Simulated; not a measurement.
Charge is removed step by step from the 6p down level of neutral polonium, starting from [Hg] 6p(up 3, down 1). Method: scalar-relativistic Kohn-Sham, PBE, spin-polarised, spherical densities, finite nucleus; Fermi nuclear charge, rms radius 5.5628 fm; computed with a radial shooting solver on a logarithmic mesh with Libxc functionals.

| removed (e) | E - E(0) (eV) | eigenvalue (eV) | E minus straight line (eV) |
|---|---|---|---|
| 0 | 0.000 | -4.921 | 0.000 |
| 0.25 | 1.429 | -6.526 | -0.626 |
| 0.5 | 3.266 | -8.189 | -0.843 |
| 0.75 | 5.526 | -9.905 | -0.639 |
| 1 | 8.219 | -11.652 | 0.000 |

Removing the whole electron costs 8.219 eV by Delta-SCF, against 4.921 eV from minus the eigenvalue at the starting occupation. Slater's transition state (half an electron removed) gives 8.189 eV. Integrating minus the eigenvalue over the occupation (Janak's theorem) gives 8.223 eV. In this scalar-relativistic scheme the density is built from large components alone, so the theorem holds only approximately. The mean slope of the eigenvalue, de/dn, is 6.73 eV per electron. Ionisation energy of Po in the NIST Atomic Spectra Database: 8.418 eV (measured).

Beside tabulated values, note that scalar-relativistic runs lack spin-orbit coupling.

Run times: 5 timed runs behind this needed 0.39 to 0.41 s of wall time each (median 0.39 s), on one thread (processor not recorded).
